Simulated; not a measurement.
The numbers below are computed, except where a source is named.
Species: Ts. Configuration: [Rn] 5f14 6d10 7s2 7p5 (a chosen configuration; the ground configuration is not known). Level of theory: scalar-relativistic Kohn-Sham, PBE, spin-unpolarised, spherical densities, point nucleus (a radial shooting solver on a logarithmic mesh with Libxc functionals).

Normalised radial functions P(r) = r R(r), r in bohr:

r               6s       6d       7p
0.0008086   0.1806   0.0000   0.0019
0.001307    0.2100   0.0001   0.0039
0.002095    0.2274   0.0003   0.0077
0.003386    0.2152   0.0010   0.0152
0.005428    0.1478   0.0033   0.0286
0.008772   -0.0003   0.0105   0.0502
0.01406    -0.2001   0.0314   0.0756
0.02273    -0.3113   0.0853   0.0841
0.03644    -0.0912   0.1859   0.0334
0.05888     0.3708   0.2770  -0.0802
0.0944      0.2007   0.1369  -0.0910
0.1526     -0.5671  -0.2865   0.1124
0.2446      0.1750  -0.2057   0.0599
0.3921      0.6549   0.4885  -0.2157
0.6337     -1.1008   0.0437   0.1601
1.016      -1.0267  -0.9413   0.2300
1.642      -0.1618  -0.7591  -0.4433
2.632      -0.0043  -0.2118  -0.6632
4.254      0.0000  -0.0192  -0.3403
6.819      0.0000  -0.0004  -0.0736

6s: eigenvalue -210.09 eV, 5 radial nodes at r = 0.00876, 0.0401, 0.106, 0.231, 0.476 bohr, <r> = 0.815 bohr, 90 % of the charge inside 1.14 bohr. 6d: eigenvalue -31.064 eV, 3 radial nodes at r = 0.112, 0.281, 0.645 bohr, <r> = 1.35 bohr, 90 % of the charge inside 1.97 bohr. 7p: eigenvalue -6.137 eV, 5 radial nodes at r = 0.0425, 0.120, 0.266, 0.549, 1.22 bohr, <r> = 2.86 bohr, 90 % of the charge inside 4.25 bohr.

Run time: the calculation behind this took 0.22 s of wall time on one thread (processor not recorded).
